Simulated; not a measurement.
Bh+, 106 electrons, occupied as [Rn] 5f14 6d4 7s2. Calculated with a radial shooting solver on a logarithmic mesh with Libxc functionals: scalar-relativistic Kohn-Sham, exchange-only r2SCAN, spin-unpolarised, spherical densities, finite nucleus; meta-GGA in the generalised Kohn-Sham scheme; Fermi nuclear charge, rms radius 5.97 fm (estimated from 0.836 A^(1/3) + 0.57 fm).

Unscreened Slater integrals over Kohn-Sham orbitals (hartree).

| integral | value |
|---|---|
| F0(6d,6d) | 0.44078 |
| F2(6d,6d) | 0.22986 |
| F4(6d,6d) | 0.15185 |
| F0(6d,7s) | 0.36853 |
| G2(6d,7s) | 0.13695 |
| F0(6d,5f) | 0.55982 |
| F2(6d,5f) | 0.15956 |
| F4(6d,5f) | 0.078676 |
| G1(6d,5f) | 0.061327 |
| G3(6d,5f) | 0.051938 |
| G5(6d,5f) | 0.040943 |
| F0(6d,6p) | 0.51967 |
| F2(6d,6p) | 0.24425 |
| G1(6d,6p) | 0.26764 |
| G3(6d,6p) | 0.16731 |
| F0(7s,7s) | 0.33111 |
| F0(7s,5f) | 0.42289 |
| G3(7s,5f) | 0.018721 |
| F0(7s,6p) | 0.40366 |
| G1(7s,6p) | 0.044450 |
| F0(5f,5f) | 1.0923 |
| F2(5f,5f) | 0.55170 |
| F4(5f,5f) | 0.36521 |
| F6(5f,5f) | 0.27029 |
| F0(5f,6p) | 0.79114 |
| F2(5f,6p) | 0.32438 |
| G2(5f,6p) | 0.17214 |
| G4(5f,6p) | 0.13349 |
| F0(6p,6p) | 0.67735 |
| F2(6p,6p) | 0.37055 |

Derived for the open shells (J is the average intra-shell exchange parameter used in DFT+U). 6d: Racah B = F2/49 - 5 F4/441 = 0.002969 hartree, C = 35 F4/441 = 0.01205 hartree, C/B = 4.06, F4/F2 = 0.661, J = (F2 + F4)/14 = 0.02726 hartree.

Cost: the calculation behind this took 0.23 s of wall time on one thread (processor not recorded).
